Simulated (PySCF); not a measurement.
Input for PySCF:
```python
from pyscf import gto, scf, dft

mol = gto.M(
    atom='''
B     0.013411    0.149327    0.047063
H    -1.049903   -0.381915   -0.189227
H     0.228899   -0.799099    0.770069
H     0.753949    0.434380   -0.816155
''',
    basis='def2-tzvp',
    charge=0,
    spin=2,
    verbose=4,
)

mf = dft.UKS(mol)
mf.xc = 'revpbe'
mf.kernel()
```

Q: What is the computed total energy (REVPBE/def2-TZVP (PySCF))?

A: -26.4555 Eh

Q: What is the computed HOMO energy (REVPBE/def2-TZVP)?

A: -4.55 eV

These values belong to the state on which the SCF converged, which isn't shown to be the lowest.
